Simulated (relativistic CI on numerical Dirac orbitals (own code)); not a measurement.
# Electric-dipole lines of Cf³⁹⁺

Calculated at this level of theory: Dirac-Coulomb-Breit CI, orbitals from a KLI potential per configuration, model QED (radiative potential, 1s self-energy scaled to tabulated hydrogen-like ionisation energies), unscaled Slater integrals (own radial code, finite nucleus).

Configurations in the expansion (outside the closed core [Ar] 3d10): 4s2.4p6.4d10.4f13, 4s2.4p6.4d9.4f14, 4s2.4p6.4d10.4f12.5s, 4s2.4p6.4d10.4f11.5s2, 4s2.4p6.4d10.4f12.5p, 4s2.4p6.4d10.4f11.5s.5p, 4s2.4p5.4d10.4f14, 4s2.4p6.4d10.4f12.5d, 4s2.4p6.4d10.4f11.5p2, 4s2.4p6.4d10.4f11.5s.5d, 4s2.4p6.4d9.4f12.5s2, 4s.4p6.4d10.4f14, 4s2.4p6.4d8.4f14.5s, 4s2.4p6.4d9.4f13.5p, 4s2.4p6.4d10.4f12.6s, 4s2.4p6.4d10.4f12.5g. Levels of other configurations are missing.

```
λ vac (Å)                               Lower                               Upper   A (s⁻¹)  log gf  S velocity/length
   20.473       4s2.4p6.4d10.4f13 2F°_7/2 [1]   4s2.4p6.4d10.4f12.5d 2G_9/2 [199]  2.94e+12    0.27               0.96
   27.448       4s2.4p6.4d10.4f13 2F°_5/2 [2]        4s2.4p6.4d9.4f14 2D_3/2 [67]  4.18e+12    0.28               0.78
   30.538       4s2.4p6.4d10.4f13 2F°_7/2 [1]        4s2.4p6.4d9.4f14 2D_5/2 [51]  3.00e+12    0.40               0.76
   50.616  4s2.4p6.4d10.4f12.5p 4I°_11/2 [33]  4s2.4p6.4d10.4f12.5d 4K_13/2 [159]  1.54e+12    0.92               1.03
   50.681  4s2.4p6.4d10.4f12.5p 2I°_13/2 [28]  4s2.4p6.4d10.4f12.5d 2K_15/2 [138]  1.55e+12    0.98               1.03
   60.746    4s2.4p6.4d10.4f12.5s 4H_13/2 [3]  4s2.4p6.4d10.4f12.5p 4H°_13/2 [55]  5.35e+11    0.62               0.99
   60.881     4s2.4p6.4d10.4f12.5s 4F_9/2 [5]  4s2.4p6.4d10.4f12.5p 4G°_11/2 [59]  4.52e+11    0.48               1.04
   60.923     4s2.4p6.4d10.4f12.5s 2D_5/2 [7]   4s2.4p6.4d10.4f12.5p 2F°_7/2 [62]  7.53e+11    0.53               1.02
   61.271    4s2.4p6.4d10.4f12.5s 2H_11/2 [4]  4s2.4p6.4d10.4f12.5p 4H°_13/2 [55]  3.09e+11    0.39               1.05
   61.370     4s2.4p6.4d10.4f12.5s 4F_9/2 [5]   4s2.4p6.4d10.4f12.5p 2G°_9/2 [56]  4.59e+11    0.41               1.01
   61.398     4s2.4p6.4d10.4f12.5s 2F_7/2 [6]   4s2.4p6.4d10.4f12.5p 2F°_5/2 [58]  8.08e+11    0.44               0.97
   61.555    4s2.4p6.4d10.4f12.5s 2G_9/2 [13]  4s2.4p6.4d10.4f12.5p 2I°_11/2 [69]  6.34e+11    0.64               1.06
   61.561     4s2.4p6.4d10.4f12.5s 2F_7/2 [6]   4s2.4p6.4d10.4f12.5p 2F°_7/2 [57]  5.53e+11    0.40               1.00
   61.782    4s2.4p6.4d10.4f12.5s 4H_13/2 [3]  4s2.4p6.4d10.4f12.5p 4I°_15/2 [52]  8.11e+11    0.87               1.07
   61.821    4s2.4p6.4d10.4f12.5s 2H_11/2 [4]   4s2.4p6.4d10.4f12.5p 2G°_9/2 [54]  7.73e+11    0.65               0.97
   61.822   4s2.4p6.4d10.4f12.5s 4H_11/2 [10]  4s2.4p6.4d10.4f12.5p 4I°_13/2 [65]  8.06e+11    0.81               1.07
   61.835    4s2.4p6.4d10.4f12.5s 2H_11/2 [4]  4s2.4p6.4d10.4f12.5p 4G°_11/2 [53]  3.31e+11    0.36               0.99
   61.909     4s2.4p6.4d10.4f12.5s 4H_9/2 [9]   4s2.4p6.4d10.4f12.5p 4G°_7/2 [64]  6.64e+11    0.48               0.98
   61.935     4s2.4p6.4d10.4f12.5s 4F_9/2 [5]  4s2.4p6.4d10.4f12.5p 4G°_11/2 [53]  3.73e+11    0.41               1.06
   62.135   4s2.4p6.4d10.4f12.5s 2I_13/2 [18]  4s2.4p6.4d10.4f12.5p 2K°_15/2 [80]  8.00e+11    0.87               1.09
```

Terms are leading LS components. Brackets give the number of a level in order of energy, since labels repeat. The list gives strong lines, with weight on those to low levels, among the lowest 200 of 2491 levels, so that lines to higher ones, which can be the strongest, are missing. Levels whose partners in the same complex of configurations lie outside the list can be far off, and so can their lines. Rates are taken at the computed energies, electric ones in the length gauge. A velocity-to-length ratio far from 1 marks an uncertain rate.

At this charge energies of transitions that change n are usually good to better than 1 %, and those within a shell (Δn = 0) to a few per cent.

Question: From the table, what is the radiative lifetime of 4s2.4p6.4d10.4f12.5p 4H°_13/2?

Answer: The listed rates from this level add up to about 8.44e+11 s⁻¹, 100 % of its decay; with all channels τ = 1.18e-12 s.

LS names give the leading component of a level, which can be under half, so a name can repeat, a term be missing and a line seem to break the LS rules.

Run time: the run behind this took 3.6 s of wall time on one thread (processor not recorded).
